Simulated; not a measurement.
C3H8Si2 can be A, `C#C[SiH2]C[SiH3]`, or B, `C[SiH2]C1=C[SiH2]1`.

Gas-phase electronic energies from the program, PBE0-D4/def2-TZVP geometries. CCSD(T)/CBS adds triple-zeta CCSD(T) − MP2 to the extrapolated MP2 energy (def2 sets, frozen cores). Functionals use def2-TZVPP. B3LYP here is the variant with VWN-RPA as its local correlation; programs differ in this. Each species was taken in one conformer, which may not be the lowest.

(1) Which isomer does CCSD(T)/CBS put lower? Give the gap. (Estimate.)

(2) Give E(B) − E(A) in kcal/mol with r2SCAN-D4, MP2/def2-TZVPP, CCSD(T)/def2-TZVPP, B3LYP-D4, ωB97M-V, PBE0-D4, CCSD/def2-TZVPP. (Best estimate.)

Largest T1 diagnostic: 0.012.

## Answers

(1) The program gave: A, by 4.5 kcal/mol.

(2) Computed: r2SCAN-D4 0.0, MP2/def2-TZVPP 5.1, CCSD(T)/def2-TZVPP 5.0, B3LYP-D4 3.6, ωB97M-V 2.3, PBE0-D4 -1.7, CCSD/def2-TZVPP 5.6. The order is the other way round with PBE0-D4.

In def2-TZVPP, CCSD(T) changes the Hartree–Fock value by −4.0 kcal/mol (the triples alone add −0.5 kcal/mol) and MP2 changes it by −3.9 kcal/mol.

Wall-clock times of runs on species here (13 atoms): PBE0-D4/def2-TZVPP single point (2 runs), 3.7 to 3.9 s each; CCSD(T)/def2-TZVPP single point (2 runs), 3.3 to 3.5 min each. They ran on 4 threads of Arm Neoverse V1. The hosts were shared, so the times are rough. The program was a development build.
